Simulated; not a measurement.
A set of 12 reactions (ligand exchange), with CCSD(T)/CBS values in kJ/mol:

```json
{"reaction": "`O[C@@H](F)[Si@H](O)F` + H–F → `OC(F)[SiH](F)F` + H₂O", "ΔE": "-36.0"}
{"reaction": "`CC(Cl)BN` + `N=CO` → `NB/N=C/O` + `CCCl`", "ΔE": "-66.3"}
{"reaction": "`[NH2][Zr]([OH])([F])[F]` + HBr → `[OH][Zr]([F])([F])[Br]` + NH₃", "ΔE": "-104.2"}
{"reaction": "`ClB(Cl)Cl` + `N=C=O` → `O=C=NB(Cl)Cl` + HCl", "ΔE": "-21.3"}
{"reaction": "`B/C=C(/C)F` + `OB[SiH3]` → `BOB[SiH3]` + `C=C(C)F`", "ΔE": "-72.8"}
{"reaction": "`[SiH3][SiH2][SiH]1[CH2][AlH]1` + `CN[SiH2]F` → `CN([SiH3])[SiH2]F` + `[SiH3][SiH]1[CH2][AlH]1`", "ΔE": "-41.5"}
{"reaction": "`[CH3][Sn]([CH3])([F])[F]` + HCl → `[CH3][Sn]([F])([F])[Cl]` + CH₄", "ΔE": "-94.8"}
{"reaction": "`[CH3][GeH]([Cl])[I]` + H₂S → `[CH3][GeH]([SH])[Cl]` + HI", "ΔE": "37.9"}
{"reaction": "`C[O][Sb]([Cl])[Cl]` + H–F → `[F][Sb]([Cl])[Cl]` + CH₃OH", "ΔE": "-9.5"}
{"reaction": "`B[Si](C)(C)F` + NH₃ → `B[Si](C)(N)F` + CH₄", "ΔE": "-70.4"}
{"reaction": "`C[SiH](N)O` + H₂S → `N[SiH](O)S` + CH₄", "ΔE": "-68.8"}
{"reaction": "`OB(O)O[SiH3]` + `O[SiH3]` → `OB(O[SiH3])O[SiH3]` + H₂O", "ΔE": "5.4"}
```

Calculated with an electronic-structure code (gas phase, PBE0-D4/def2-TZVP geometries, no zero-point term in ΔE). CCSD(T)/CBS is the MP2 limit (def2-TZVPP, def2-QZVPP) plus CCSD(T) − MP2 in def2-TZVPP, frozen cores. This one scheme is used for every species. Double bonds are as drawn, so ΔE can hold a change between cis and trans. Functionals use def2-TZVPP. B3LYP here is the variant with VWN-RPA as its local correlation; programs differ in this. Elements past krypton have def2 core potentials. For Br, Ge, I, Sb, Sn, Zr outer-core shells are correlated without core-valence functions, which leaves a few kJ/mol of doubt a bond. Scalar relativity is left out up to krypton. Each species was taken in one conformer, which may not be the lowest.

Q: Give the mean, mean absolute and largest difference (level minus CCSD(T)/CBS, kJ/mol) for: PBE-D4, r2SCAN-D4, PBE0-D4, ωB97X-V, B2PLYP, PBE, r2SCAN, B3LYP, MP2/def2-TZVPP, CCSD/def2-TZVPP, HF/def2-QZVPP, MP2/def2-QZVPP, HF/CBS(def2), CCSD/CBS(def2). (Best estimate.)

A: Computed: 
| level | mean | mean absolute | largest |
| --- | --- | --- | --- |
| PBE-D4 | 2.8 | 6.5 | 19.7 |
| r2SCAN-D4 | -1.0 | 5.4 | -12.0 |
| PBE0-D4 | 1.1 | 4.6 | 14.9 |
| ωB97X-V | -0.9 | 2.9 | -10.8 |
| B2PLYP | -2.1 | 3.8 | -9.9 |
| PBE | 2.6 | 7.9 | 22.3 |
| r2SCAN | -1.1 | 5.9 | -14.0 |
| B3LYP | -2.5 | 6.3 | -20.6 |
| MP2/def2-TZVPP | 0.1 | 3.3 | 8.7 |
| CCSD/def2-TZVPP | -0.4 | 2.6 | -5.4 |
| HF/def2-QZVPP | -10.1 | 11.7 | -23.2 |
| MP2/def2-QZVPP | -0.5 | 2.8 | -7.6 |
| HF/CBS(def2) | -10.2 | 11.8 | -23.7 |
| CCSD/CBS(def2) | -0.9 | 1.5 | -3.4 |

The largest T1 diagnostic in the set is 0.018, for `N=C=O` (customary mark 0.02).

CCSD(T)/CBS is a level of theory with its own doubt, and the functionals carry their triple-zeta basis error, so these figures describe this set and don't rank the functionals.

Wall times of runs on species here (2 to 14 atoms): PBE-D4/def2-TZVPP single point (41 runs), 0.2 to 3.9 s each on 2 to 4 threads, plus one NVIDIA H100 GPU for one of the runs; r2SCAN-D4/def2-TZVPP single point (41 runs), 0.45 to 7.5 s each on 2 to 4 threads, plus one NVIDIA H100 GPU for one of the runs; wB97X-V/def2-TZVPP single point (41 runs), 0.4 to 13 s each on 2 to 4 threads, plus one NVIDIA H100 GPU for one of the runs; MP2/def2-QZVPP single point (29 runs), 2.4 to 36 s each on 2 to 4 threads, plus one NVIDIA H100 GPU for 3 of the runs; PBE0-D4/def2-TZVP relaxation (41 runs), 0.6 to 94 s each on 2 to 4 threads, plus one NVIDIA H100 GPU for 3 of the runs; PBE0-D4/def2-TZVP vibrational analysis (34 runs), 0.8 s to 3.8 min each on 2 to 4 threads, plus one NVIDIA H100 GPU for one of the runs. They ran on various AMD EPYC, Arm Neoverse and Intel Xeon processors (where recorded). Some hosts and some GPUs were shared, and the program was a development build.
